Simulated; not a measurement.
```yaml
crystal:
  periodic: [false, false, false]
  atoms:
    - {symbol: F, position_ang: [0.664230, -1.331285, 1.767017]}
    - {symbol: C, position_ang: [0.385264, -0.571886, 0.720550]}
    - {symbol: C, position_ang: [1.153329, -0.246490, -0.326085]}
    - {symbol: O, position_ang: [0.398460, 0.562966, -1.179957]}
    - {symbol: Si, position_ang: [-0.942342, 0.337851, -0.169099]}
    - {symbol: Cl, position_ang: [-1.691500, 2.066601, 0.580210]}
    - {symbol: H, position_ang: [2.168202, -0.485664, -0.622721]}
    - {symbol: H, position_ang: [-2.043544, -0.389291, -0.825616]}
basis:
  gaussian: {orbitals: def2-SVP, point_charges: [{charge: 1.00, position_ang: [5.157, 0.414, 0.088]}]}
magnetization: {spin_polarized: true, initial_magnetization: 8}
hamiltonian: {xc: {name: LC-wPBE}}
scf: {lower_state_search: off}
```

```sh
$ dft run in.yaml --threads 4 --pin off --events-out ev --progress --plain --max-ram 10444MiB
```

Output, abridged:

```
Functional definition: LC-wPBE
1114 factors; their error is unknown
339 factors; integrals over basis functions are off by at most 1.3e-5 eV
mean field evaluation 1: about -27202.2566 eV, gradient 4.6e1 eV
mean field evaluation 2: about -27129.7614 eV, gradient 1.2e2 eV
mean field evaluation 4: about -27218.5082 eV, gradient 8.6e0 eV
mean field evaluation 8: about -27219.7222 eV, gradient 2.4e0 eV
mean field evaluation 16: about -27220.4406 eV, gradient 2.4e0 eV
mean field -27220.44925320 eV, -1000.3330593720 hartree, gradient 2.1e-6 eV, S^2 20.014589; 0 other end points of the search recorded, 0 dependent functions left out
reference -27220.44925321 eV, -1000.3330593723 hartree; 35, 27 occupied and 67, 75 virtual orbitals, 1114 factors
Total energy: -27220.44925321 eV, -1000.3330593723 hartree
Checks for a lower state left out: stability, starts, cluster_reference, orbital_swaps, neighbouring_geometries, increment
```

(1) Something in this input is off. What?

## Answers

(1) The spin is set far too high for this molecule. Self-consistency was reached. The result belongs to that input, not to the molecule as meant.
